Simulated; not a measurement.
Values are calculated unless marked as measured or tabulated.
Species: No2+. Configuration: [Rn] 5f14. Level of theory: Dirac Kohn-Sham, Slater X-alpha with alpha = 0.644, spin-unpolarised, spherical densities, point nucleus (a radial shooting solver on a logarithmic mesh with Libxc functionals).

Normalised radial functions P(r) = r R(r) (large component), r in bohr:

```
   r/bohr * 5f5/2 (the largest magnitude, 1.06, reaches the edge; | marks zero)
 0.002493                             *
  0.00288                             *
 0.003352                             *
 0.003872                             *
 0.004471                             *
 0.005205                             *
 0.006011                             *
 0.006998                             *
 0.008082                             *
 0.009409                             *
  0.01087                             *
  0.01255                             *
  0.01461                             *
  0.01687                             *
  0.01964                             *
  0.02268                             *
  0.02641                             *
   0.0305                             *
  0.03522                             |*
    0.041                             |*
  0.04736                             |*
  0.05513                             | *
  0.06367                             |  *
  0.07412                             |   *
   0.0856                             |    *
  0.09886                             |      *
   0.1151                             |        *
   0.1329                             |          *
   0.1547                             |            *
   0.1787                             |             *
    0.208                             |             *
   0.2402                             |            *
   0.2775                             |        *
    0.323                             |   *
    0.373                           * |
   0.4343                   *         |
   0.5015            *                |
   0.5839      *                      |
   0.6743   *                         |
   0.7787  *                          |
   0.9066   *                         |
    1.047      *                      |
    1.219         *                   |
    1.408             *               |
    1.639                 *           |
    1.893                    *        |
    2.186                      *      |
    2.544                        *    |
    2.939                          *  |
    3.421                           * |
    3.951                            *|
    4.599                            *|
    5.312                             *
```

5f5/2: eigenvalue -20.140 eV, 1 radial node at r = 0.354 bohr, <r> = 1.04 bohr, 90 % of the charge inside 1.68 bohr.

Time and hardware: the calculation behind this took 0.24 s on one thread (processor not recorded).
